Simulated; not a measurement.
Born–Oppenheimer molecular dynamics of BCl$_{3}$H$_{5}$NO (11 atoms, charge 0, multiplicity 1). It starts at the highest image of a converged band. Of that band: The profile has 2 maxima (images 1, 3) with wells between them (image 2): this band takes more than one step, which may be the mechanism or a detour left from its start path. A vibrational analysis at the climbing image gives one clearly imaginary mode, 1108i cm⁻¹: a first-order saddle point.

Theory: RHF/def2-SVP.

```yaml
ensemble: NVE (velocity Verlet)
time_step: 0.5 fs
steps_asked: 200
starting_velocities_drawn_for: 100 K
seed: 4984
```

Frames 0.5 fs apart, positions in Å, forces in eV/Å.

Velocities at 0 fs (Å/ps):

```
B -0.17 -1.95 2.49
Cl 1.29 -1.03 -0.66
Cl 0.53 1.72 -0.18
Cl -0.14 2.07 1.47
H 2.53 -12.60 -4.71
O -1.97 -1.54 -3.27
H 11.88 -10.18 -7.43
N -1.83 -1.59 0.09
H 8.52 -3.35 11.15
H -9.67 -12.42 8.44
H -13.90 8.72 -5.51
```

```xyz
11
Properties=species:S:1:pos:R:3:forces:R:3 time_fs=0 energy_less_start_eV=0.000 T=100
B 0.167 -1.299 -0.750 -0.01 0.00 0.00
Cl 1.908 -1.133 -0.062 0.00 0.00 0.00
Cl 0.144 -2.238 -2.324 0.00 0.00 0.00
Cl -0.977 -1.975 0.547 0.00 0.00 0.00
H -0.271 0.761 -0.061 0.00 0.01 0.00
O -0.321 0.093 -1.028 0.00 -0.02 -0.01
H 0.753 1.144 1.444 0.00 0.00 0.00
N -0.196 1.271 1.126 0.00 0.00 0.01
H 0.044 0.446 -1.829 0.00 0.00 0.00
H -0.462 2.236 1.234 0.00 0.00 0.00
H -0.789 0.694 1.704 0.00 0.00 0.00
11
Properties=species:S:1:pos:R:3:forces:R:3 time_fs=0.5 energy_less_start_eV=0.003 T=98
B 0.167 -1.300 -0.749 -0.01 0.00 -0.03
Cl 1.908 -1.133 -0.062 -0.01 0.01 0.00
Cl 0.144 -2.237 -2.324 0.00 -0.01 0.01
Cl -0.977 -1.974 0.547 0.00 -0.01 0.00
H -0.270 0.754 -0.064 -0.04 0.04 -0.04
O -0.322 0.092 -1.030 -0.08 -0.13 0.26
H 0.759 1.139 1.440 -0.29 0.05 -0.03
N -0.197 1.270 1.126 0.25 -0.18 0.04
H 0.049 0.444 -1.824 0.10 0.11 -0.22
H -0.467 2.230 1.238 0.02 0.20 -0.02
H -0.796 0.698 1.701 0.04 -0.08 0.04
11
Properties=species:S:1:pos:R:3:forces:R:3 time_fs=1 energy_less_start_eV=0.010 T=91
B 0.167 -1.301 -0.748 -0.01 -0.01 -0.06
Cl 1.909 -1.133 -0.062 -0.02 0.01 0.00
Cl 0.144 -2.236 -2.324 0.00 -0.02 0.01
Cl -0.977 -1.973 0.548 0.00 -0.01 0.00
H -0.269 0.748 -0.066 -0.07 0.08 -0.09
O -0.323 0.091 -1.031 -0.15 -0.22 0.49
H 0.765 1.134 1.437 -0.54 0.09 -0.05
N -0.198 1.270 1.126 0.46 -0.34 0.06
H 0.053 0.443 -1.819 0.20 0.20 -0.41
H -0.471 2.224 1.242 0.04 0.38 -0.04
H -0.803 0.702 1.699 0.08 -0.16 0.07
11
Properties=species:S:1:pos:R:3:forces:R:3 time_fs=1.5 energy_less_start_eV=0.019 T=84
B 0.167 -1.302 -0.747 0.00 -0.02 -0.08
Cl 1.910 -1.134 -0.063 -0.03 0.02 0.00
Cl 0.145 -2.235 -2.324 0.00 -0.02 0.02
Cl -0.977 -1.972 0.549 0.00 -0.02 0.00
H -0.268 0.742 -0.069 -0.10 0.11 -0.13
O -0.324 0.090 -1.033 -0.18 -0.28 0.66
H 0.769 1.129 1.433 -0.73 0.12 -0.05
N -0.199 1.269 1.126 0.59 -0.45 0.08
H 0.058 0.442 -1.815 0.26 0.27 -0.53
H -0.476 2.220 1.246 0.08 0.52 -0.05
H -0.810 0.706 1.696 0.13 -0.23 0.10
11
Properties=species:S:1:pos:R:3:forces:R:3 time_fs=2 energy_less_start_eV=0.027 T=77
B 0.167 -1.303 -0.746 0.00 -0.03 -0.11
Cl 1.910 -1.135 -0.063 -0.04 0.02 0.00
Cl 0.145 -2.234 -2.325 0.00 -0.03 0.02
Cl -0.977 -1.971 0.550 0.00 -0.03 0.00
H -0.267 0.736 -0.072 -0.13 0.13 -0.17
O -0.325 0.089 -1.034 -0.18 -0.30 0.72
H 0.771 1.125 1.429 -0.84 0.15 -0.03
N -0.199 1.268 1.127 0.63 -0.50 0.09
H 0.064 0.441 -1.812 0.27 0.29 -0.56
H -0.481 2.216 1.250 0.12 0.59 -0.08
H -0.816 0.709 1.694 0.18 -0.29 0.11
11
Properties=species:S:1:pos:R:3:forces:R:3 time_fs=2.5 energy_less_start_eV=0.032 T=73
B 0.166 -1.304 -0.744 0.01 -0.03 -0.13
Cl 1.911 -1.135 -0.064 -0.05 0.03 0.00
Cl 0.145 -2.233 -2.325 0.00 -0.04 0.03
Cl -0.977 -1.970 0.550 -0.01 -0.04 0.00
H -0.267 0.731 -0.075 -0.16 0.15 -0.21
O -0.326 0.088 -1.035 -0.14 -0.28 0.69
H 0.771 1.120 1.425 -0.85 0.16 0.01
N -0.200 1.267 1.127 0.55 -0.47 0.09
H 0.070 0.442 -1.810 0.25 0.26 -0.49
H -0.485 2.214 1.254 0.18 0.59 -0.10
H -0.822 0.712 1.692 0.23 -0.33 0.12
11
Properties=species:S:1:pos:R:3:forces:R:3 time_fs=3 energy_less_start_eV=0.034 T=71
B 0.166 -1.305 -0.743 0.01 -0.04 -0.16
Cl 1.912 -1.136 -0.064 -0.07 0.03 0.00
Cl 0.145 -2.232 -2.325 0.00 -0.05 0.03
Cl -0.977 -1.969 0.551 -0.01 -0.04 0.00
H -0.267 0.726 -0.079 -0.18 0.16 -0.25
O -0.327 0.087 -1.037 -0.05 -0.20 0.57
H 0.769 1.117 1.420 -0.78 0.16 0.08
N -0.200 1.266 1.127 0.37 -0.38 0.08
H 0.077 0.443 -1.810 0.17 0.20 -0.34
H -0.489 2.213 1.257 0.24 0.52 -0.13
H -0.827 0.714 1.690 0.28 -0.35 0.11
11
Properties=species:S:1:pos:R:3:forces:R:3 time_fs=3.5 energy_less_start_eV=0.034 T=71
B 0.166 -1.306 -0.742 0.02 -0.05 -0.18
Cl 1.912 -1.136 -0.064 -0.08 0.03 0.00
Cl 0.146 -2.232 -2.325 0.00 -0.06 0.04
Cl -0.977 -1.968 0.552 -0.01 -0.05 0.01
H -0.267 0.721 -0.084 -0.19 0.16 -0.28
O -0.328 0.086 -1.038 0.07 -0.10 0.39
H 0.765 1.113 1.417 -0.63 0.15 0.16
N -0.201 1.264 1.127 0.11 -0.22 0.07
H 0.084 0.444 -1.811 0.07 0.11 -0.14
H -0.492 2.214 1.261 0.32 0.40 -0.16
H -0.832 0.714 1.689 0.33 -0.36 0.10
11
Properties=species:S:1:pos:R:3:forces:R:3 time_fs=4 energy_less_start_eV=0.034 T=71
B 0.166 -1.307 -0.741 0.03 -0.06 -0.19
Cl 1.913 -1.137 -0.065 -0.09 0.04 -0.01
Cl 0.146 -2.231 -2.325 -0.01 -0.07 0.04
Cl -0.977 -1.966 0.553 -0.01 -0.06 0.01
H -0.268 0.717 -0.089 -0.20 0.16 -0.31
O -0.330 0.086 -1.039 0.20 0.01 0.19
H 0.760 1.110 1.413 -0.40 0.12 0.25
N -0.201 1.263 1.127 -0.23 -0.03 0.05
H 0.091 0.446 -1.812 -0.06 0.00 0.08
H -0.494 2.215 1.263 0.39 0.23 -0.19
H -0.836 0.714 1.688 0.37 -0.36 0.08
11
Properties=species:S:1:pos:R:3:forces:R:3 time_fs=4.5 energy_less_start_eV=0.036 T=69
B 0.166 -1.308 -0.740 0.05 -0.07 -0.20
Cl 1.913 -1.137 -0.065 -0.11 0.04 -0.01
Cl 0.146 -2.230 -2.325 -0.01 -0.08 0.04
Cl -0.978 -1.966 0.553 -0.02 -0.07 0.01
H -0.269 0.713 -0.095 -0.21 0.15 -0.34
O -0.331 0.085 -1.040 0.33 0.12 0.00
H 0.754 1.108 1.410 -0.13 0.08 0.34
N -0.202 1.262 1.127 -0.59 0.18 0.02
H 0.099 0.448 -1.812 -0.17 -0.09 0.28
H -0.496 2.217 1.266 0.46 0.06 -0.21
H -0.839 0.714 1.687 0.40 -0.34 0.06
11
Properties=species:S:1:pos:R:3:forces:R:3 time_fs=5 energy_less_start_eV=0.038 T=68
B 0.166 -1.309 -0.739 0.06 -0.08 -0.21
Cl 1.914 -1.138 -0.065 -0.12 0.04 -0.01
Cl 0.146 -2.229 -2.325 -0.01 -0.08 0.05
Cl -0.978 -1.964 0.554 -0.02 -0.08 0.01
H -0.271 0.709 -0.101 -0.21 0.14 -0.35
O -0.332 0.084 -1.041 0.43 0.22 -0.16
H 0.748 1.105 1.408 0.15 0.05 0.43
N -0.202 1.261 1.127 -0.94 0.38 -0.01
H 0.106 0.450 -1.812 -0.27 -0.17 0.44
H -0.496 2.219 1.268 0.51 -0.10 -0.22
H -0.841 0.712 1.686 0.42 -0.31 0.04
11
Properties=species:S:1:pos:R:3:forces:R:3 time_fs=5.5 energy_less_start_eV=0.040 T=66
B 0.166 -1.310 -0.738 0.08 -0.09 -0.21
Cl 1.915 -1.138 -0.066 -0.14 0.05 -0.02
Cl 0.147 -2.228 -2.325 -0.01 -0.09 0.05
Cl -0.978 -1.964 0.555 -0.02 -0.08 0.01
H -0.273 0.706 -0.109 -0.20 0.12 -0.36
O -0.333 0.083 -1.042 0.49 0.29 -0.27
H 0.742 1.103 1.407 0.41 0.01 0.50
N -0.203 1.260 1.127 -1.23 0.54 -0.04
H 0.112 0.451 -1.811 -0.34 -0.22 0.54
H -0.495 2.221 1.269 0.53 -0.23 -0.22
H -0.842 0.710 1.685 0.43 -0.28 0.03
```

Of the whole run (100 fs, mean temperature of the second half 86 K): The conserved energy stayed within 0.065 meV per atom of its start (net change 0.015 meV per atom), so the integration is sound. A run of 0.1 ps of so small a system gives no equilibrium averages. The orbitals stay closed-shell, which can raise the energy where a bond breaks towards radicals; this wasn't checked here.

The run took 5.8 min on 2 threads of AMD EPYC 7B13 (Zen 3) (shared host), peak memory 0.31 GiB.
